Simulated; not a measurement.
Computed with an electronic-structure code on PBE0-D4/def2-TZVP structures; ΔE is electronic, products minus reactants. CCSD(T)/CBS is the MP2 limit (def2-TZVPP, def2-QZVPP) plus CCSD(T) − MP2 in def2-TZVPP, frozen cores. This one scheme is used for every species. One conformer a species, not always the lowest.

Reaction (substitution at a C–C bond): `C=C([SiH3])CCl` + H₂S → `C=C([SiH3])S` + `CCl`

| species | MP2/def2-TZVPP energy (Eh) |
| --- | --- |
| `C=C([SiH3])CCl` | -866.96561 |
| H₂S | -398.89878 |
| `C=C([SiH3])S` | -766.34657 |
| `CCl` | -499.51401 |

Question: Work out ΔE.

Answer: ΔE = (-766.34657) + (-499.51401) − (-866.96561) − (-398.89878) = 0.00381 Eh = +0.10 eV. CCSD(T)/CBS gives +0.11 eV.

Largest T1 diagnostic among the species: 0.012.

From PBE to PBE0 (25 % exact exchange), in def2-TZVPP and without D4, ΔE moves by +0.04 eV. The D4 term adds +0.04 eV with B3LYP and +0.02 eV with PBE0; it sums over pairs of atoms, weighted by their polarisabilities, and B3LYP, whose exchange is more repulsive, gets the larger term.

B3LYP here is the variant with VWN-RPA as its local correlation; programs differ in this.

Wall times of runs on species here (3 to 12 atoms): PBE0-D4/def2-TZVPP single point (4 runs), 0.25 to 4.3 s each; CCSD(T)/def2-TZVPP single point (4 runs), 0.3 s to 4 min each. They ran on 2 to 4 threads of AMD EPYC 7R43 or Arm Neoverse V2 (where recorded). Some hosts were shared with other jobs. The program was a development build.
